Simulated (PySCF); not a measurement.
Here is a job for PySCF.
```python
from pyscf import gto, scf, dft

mol = gto.M(
    atom='''
Sb   -0.000000   -0.000000    0.000000
Cl    1.847402   -0.639683   -1.202400
Cl    0.621222    0.488889    2.154745
Cl   -0.936032    1.859245   -0.966904
Cl   -1.532592   -1.708451    0.014559
''',
    basis='def2-sv(p)',
    ecp={'Sb': 'def2-sv(p)'},
    charge=1,
    spin=0,
    verbose=4,
)

mf = dft.RKS(mol)
mf.xc = 'b3lyp'
mf = mf.density_fit(auxbasis='def2-universal-jkfit')
mf.kernel()
mf.analyze()
```

Task: What is the computed number of basis functions (DF-B3LYP/def2-SV(P) (PySCF))?

Result: 98

Task: Give the total energy at the level DF-B3LYP/def2-SV(P).

Result: -2080.3726 Eh

Task: What is the computed HOMO energy (DF-B3LYP/def2-SV(P))?

Result: -14.71 eV

Task: Predict the nuclear repulsion energy from DF-B3LYP/def2-SV(P).

Result: 605.4173 Eh
